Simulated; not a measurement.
PBE exchange is replaced step by step with exact exchange (0 % is PBE, 25 % PBE0; no dispersion term), basis def2-SVP. System: the cluster PSe3. Charge 0, multiplicity 2. Geometry: r2SCAN-D4/def2-SVP, each spin state at its own.

The relaxed quartet has other bonds than the doublet, so its gap is one between isomers.

Geometry of the doublet:

Cartesian coordinates in Å:
```
P -0.486 -0.563 0.064
Se 0.668 -1.708 1.408
Se -0.623 1.701 0.202
Se 0.441 0.570 -1.674
```

The structure comes from a short search, and lower isomers may exist.

HOMO and LUMO are taken over both spins.

```csv
exact exchange (%),HOMO (eV),LUMO (eV),gap (eV),⟨S²⟩,quartet − doublet (kJ/mol)
10,-5.79,-4.94,0.85,0.754,81.3
15,-6.03,-4.81,1.22,0.755,85.4
40,-7.22,-4.10,3.11,0.761,99.3
```

Run times: 6 timed runs behind this (inputs of 4 atoms) took 1.9 to 3.8 s of wall time each (median 2 s), on 4 threads of Intel Xeon 6975P-C. The hosts were shared with other jobs. The program was a development build.
